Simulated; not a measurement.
Results of a calculation; reference values are marked as such.
All-electron atom: Mo4+ in [Ar] 3d10 4p6 4d2 5s2 (not the ground configuration).

Code: a radial shooting solver on a logarithmic mesh with Libxc functionals. Model: Dirac Kohn-Sham, PBE, spin-unpolarised, spherical densities, finite nucleus; open shells fill j = l - 1/2 first; Fermi nuclear charge, rms radius 4.4091 fm.

Energy parts (hartree):
part                       energy
total                 -4040.08536
kinetic                4189.23827
electron-nucleus      -9671.73346
Hartree                1563.67111
exchange-correlation   -121.26128

Orbitals (lengths in bohr, moments of r in powers of bohr; <r^-3> diverges for s and p1/2; r(max) is where P^2 peaks):
| orbital | occ. | eigenvalue (hartree) | r(max) | <r^-3> | <1/r> |
|---|---|---|---|---|---|
| 1s1/2 | 2 | -730.6837 | 0.02287 | - | 43.55 |
| 2s1/2 | 2 | -105.3754 | 0.1297 | - | 9.913 |
| 2p1/2 | 2 | -97.14728 | 0.1009 | - | 9.889 |
| 2p3/2 | 4 | -93.23056 | 0.1047 | 2397 | 9.416 |
| 3s1/2 | 2 | -20.01623 | 0.3836 | - | 3.395 |
| 3p1/2 | 2 | -16.88468 | 0.3708 | - | 3.294 |
| 3p3/2 | 4 | -16.23776 | 0.3801 | 401.3 | 3.181 |
| 3d3/2 | 4 | -10.70484 | 0.3206 | 58.65 | 2.994 |
| 3d5/2 | 6 | -10.58203 | 0.3233 | 55.92 | 2.965 |
| 4p1/2 | 2 | -3.65955 | 1.022 | - | 1.193 |
| 4p3/2 | 4 | -3.55189 | 1.044 | 67.17 | 1.162 |
| 4d3/2 | 2 | -2.09434 | 1.200 | 7.137 | 0.9430 |
| 4d5/2 | 0 | -2.07961 | 1.207 | 6.809 | 0.9365 |
| 5s1/2 | 2 | -1.52721 | 2.230 | - | 0.5598 |

The highest occupied level is 5s1/2 at -41.558 eV. The configuration is held as typed, so some empty levels lie below it. Summed over all electrons, <r^2> = 30.00 bohr^2, which gives a Langevin (diamagnetic) susceptibility term of -23.8 x 10^-6 cm^3/mol. The density falls to 0.001 e/bohr^3 at r = 3.79 bohr. The electron density at the nucleus is 9.067e+04 e/bohr^3.

Cost: the run behind this needed 0.13 s of wall time on one thread (processor not recorded).
